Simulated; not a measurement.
The numbers below are computed, except where a source is named.
Ionisation ladder of silicon, from Si3+ to Si11+. Each ion is in the ground configuration listed by NIST, and IE = E(next ion) - E(this ion). Level of theory: Dirac Kohn-Sham, PBEsol, spin-unpolarised, spherical densities, point nucleus; open shells fill j = l - 1/2 first (a radial shooting solver on a logarithmic mesh with Libxc functionals).

species  configuration  IE, Delta-SCF (eV)  <r> HOMO (bohr)  IE, NIST (eV)       kind  error (eV)
Si3+          [Ne] 3s1              44.801             1.85         45.142       exp.      -0.341
Si4+              [Ne]              167.58            0.532         166.77       exp.        +0.8
Si5+      [He] 2s2 2p5              208.46            0.508         205.28  semi-emp.        +3.2
Si6+      [He] 2s2 2p4              252.20            0.486         246.57  semi-emp.        +5.6
Si7+      [He] 2s2 2p3              298.60            0.467         303.59  semi-emp.        -5.0
Si8+      [He] 2s2 2p2              348.47            0.448          351.3  semi-emp.        -2.8
Si9+      [He] 2s2 2p1              399.64            0.432         401.38  semi-emp.        -1.7
Si10+         [He] 2s2              476.22            0.480         476.27  semi-emp.        -0.1
Si11+         [He] 2s1              520.04            0.470         523.42     theory        -3.4

Reference values: NIST Atomic Spectra Database (exp. = measured, semi-emp. = semi-empirical, theory = theoretical value adopted there). The ionisation energy per charge of the ion left behind rises most, in proportion, at Si4+ ([Ne]), from 11.200 to 33.515 eV. Against the entries that are not theoretical the mean signed error is +0.1 % and the largest +2.3 %. Spin polarisation and multiplet splitting are left out, so open shells lie too high by an amount that depends on their filling.

Beside tabulated values, note that spin-unpolarised runs miss the spin-polarisation part of the exchange energy of open shells.

Run times: 10 timed runs behind this needed 0.03 to 5.3 s of wall time each (median 0.07 s), on one thread (processor not recorded).
